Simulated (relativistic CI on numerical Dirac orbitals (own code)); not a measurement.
Calculated levels, Cf7+

These numbers are calculated, not measured: Dirac-Coulomb-Breit CI, orbitals from a KLI potential per configuration, model QED, unscaled Slater integrals (own radial code, finite nucleus).

Configurations in the expansion (outside the closed core [Xe] 4f14 5d10 6p6): 5f⁵6s², 5f⁴6s²6d, 5f⁴6s²7s, 5f⁴6s²5g, 5f⁶6s, 5f⁴6s²7d, 5f³6s²7s7p, 5f⁴6s²8s, 5f³6s²7s², 5f²6s²6d7s², 5f²6s²5g7s², 5f²6s²7s²7d, 5f²6s²7s²8s. Double excitations out of closed p, d and f shells are left out; levels of such configurations are missing from the list, as are those of other unlisted configurations, and high levels can miss mixing partners.

The lowest level is 5f⁵6s² ⁶H°5/2, with 62 % of that term; Hund's rules for 5f⁵6s² give ⁶H° with J = 5/2, in agreement.

```
No.  Configuration  Term     J  E (eV)   %  Landé g  jj configuration (%)
  1         5f⁵6s²   ⁶H°   5/2  0.0000  62    0.441          5f5/2^5 (56)
  2         5f⁵6s²   ⁶H°   7/2  0.8595  78    0.869    5f5/2^4 5f7/2 (70)
  3         5f⁵6s²   ⁶H°   9/2  1.5936  84    1.065  5f5/2^3 5f7/2^2 (59)
  4         5f⁵6s²   ⁶F°   5/2  1.6333  41    1.104    5f5/2^4 5f7/2 (49)
  5         5f⁵6s²   ⁶F°   3/2  1.6915  64    0.950    5f5/2^4 5f7/2 (76)
  6         5f⁵6s²   ⁶F°   1/2  1.8054  79   -0.507    5f5/2^4 5f7/2 (55)
  7         5f⁵6s²   ⁶H°  11/2  2.1828  78    1.164  5f5/2^3 5f7/2^2 (46)
  8         5f⁵6s²   ⁶F°   7/2  2.3917  63    1.308  5f5/2^3 5f7/2^2 (49)
  9         5f⁵6s²   ⁶H°  13/2  2.6432  63    1.204  5f5/2^3 5f7/2^2 (41)
 10         5f⁵6s²   ⁶H°  15/2  2.7949  28    1.123    5f5/2^4 5f7/2 (69)
 11         5f⁵6s²   ⁶F°   9/2  3.0774  71    1.366  5f5/2^3 5f7/2^2 (43)
 12         5f⁵6s²   ⁶F°   5/2  3.3254  40    0.962  5f5/2^3 5f7/2^2 (64)
 13         5f⁵6s²   ⁴M°  15/2  3.5879  41    1.043  5f5/2^3 5f7/2^2 (61)
 14         5f⁵6s²   ⁶F°  11/2  3.6846  64    1.356  5f5/2^3 5f7/2^2 (36)
 15         5f⁵6s²   ⁴F°   3/2  3.7531  71    0.583  5f5/2^3 5f7/2^2 (74)
 16         5f⁵6s²   ⁴I°   9/2  3.9582  62    0.837  5f5/2^3 5f7/2^2 (53)
 17         5f⁵6s²   ⁴L°  13/2  3.9899  46    0.947    5f5/2^4 5f7/2 (41)
 18         5f⁵6s²   ⁴K°  11/2  4.0066  50    0.932  5f5/2^3 5f7/2^2 (41)
 19         5f⁵6s²   ⁴P°   5/2  4.2005  32    1.374  5f5/2^3 5f7/2^2 (54)
 20         5f⁵6s²   ⁴G°   7/2  4.3234  45    1.047  5f5/2^3 5f7/2^2 (57)
 21         5f⁵6s²   ⁴M°  17/2  4.4759  66    1.007  5f5/2^3 5f7/2^2 (94)
 22         5f⁵6s²   ²P°   1/2  4.6391  66    0.426  5f5/2^3 5f7/2^2 (51)
 23         5f⁵6s²   ⁶P°   3/2  4.8829  49    1.955  5f5/2^3 5f7/2^2 (72)
 24         5f⁵6s²   ⁴G°   9/2  5.0363  49    1.081  5f5/2^3 5f7/2^2 (79)
 25         5f⁵6s²   ⁴L°  15/2  5.0564  43    1.010  5f5/2^3 5f7/2^2 (71)
 26         5f⁵6s²   ⁴M°  19/2  5.1612  62    1.061  5f5/2^3 5f7/2^2 (70)
 27         5f⁵6s²   ⁴F°   5/2  5.2726  55    0.897  5f5/2^2 5f7/2^3 (50)
 28         5f⁵6s²   ⁴H°   7/2  5.2824  39    0.838  5f5/2^3 5f7/2^2 (45)
 29         5f⁵6s²   ⁴H°  11/2  5.3729  36    1.112  5f5/2^3 5f7/2^2 (57)
 30         5f⁵6s²   ⁴I°   9/2  5.4108  25    1.049    5f5/2^4 5f7/2 (43)
 31         5f⁵6s²   ⁴K°  13/2  5.4131  47    0.947  5f5/2^3 5f7/2^2 (65)
 32         5f⁵6s²   ²K°  15/2  5.4678  28    1.076  5f5/2^3 5f7/2^2 (45)
 33         5f⁵6s²   ⁴M°  21/2  5.4773  53    1.087  5f5/2^3 5f7/2^2 (77)
 34         5f⁵6s²   ⁴L°  17/2  5.6444  38    1.026  5f5/2^3 5f7/2^2 (83)
 35         5f⁵6s²   ⁴I°  11/2  5.7269  52    0.946  5f5/2^2 5f7/2^3 (66)
 36         5f⁵6s²   ⁴D°   7/2  5.7751  42    1.445  5f5/2^3 5f7/2^2 (54)
 37         5f⁵6s²   ⁴I°  13/2  5.7804  44    1.049  5f5/2^3 5f7/2^2 (65)
 38         5f⁵6s²   ⁶P°   5/2  5.8941  36    1.417  5f5/2^3 5f7/2^2 (50)
 39         5f⁵6s²   ⁴H°  13/2  5.9687  35    1.105  5f5/2^3 5f7/2^2 (62)
 40         5f⁵6s²   ⁴D°   3/2  6.1127  46    1.313  5f5/2^2 5f7/2^3 (52)
 41         5f⁵6s²   ⁴H°   9/2  6.1919  23    1.046  5f5/2^2 5f7/2^3 (41)
 42         5f⁵6s²   ⁴G°   7/2  6.2276  46    0.975  5f5/2^2 5f7/2^3 (47)
 43         5f⁵6s²   ⁴F°   7/2  6.2903  42    1.143  5f5/2^2 5f7/2^3 (43)
 44         5f⁵6s²   ⁴G°   5/2  6.3607  68    0.720  5f5/2^2 5f7/2^3 (46)
 45         5f⁵6s²   ⁴K°  17/2  6.4059  55    1.098  5f5/2^2 5f7/2^3 (90)
```

Energies count from the lowest computed level; ° marks odd parity. Filled j subshells are mostly left out of the jj labels.

The mean weight of the leading LS term, summed over parents, in these 45 levels is 51 %, and that of the leading jj configuration (from the same eigenvectors) 58 %.

At this charge configurations can still be misplaced by up to about 7 % of their energy. Terms inside the open d or f shell come out 10 to 20 % too wide with unscaled integrals. Levels and lines within the n = 5 or 6 shells can be off by up to 10 % or somewhat more, and those that change n by about 2 %, since core polarisation is missing.

LS names give the leading component of a level, which can be under half, so a name can repeat, a term be missing and a line seem to break the LS rules.

Run time: the run behind this took 10 s of wall time on one thread of Intel Xeon Platinum 8375C (Ice Lake). The host was shared with other jobs.
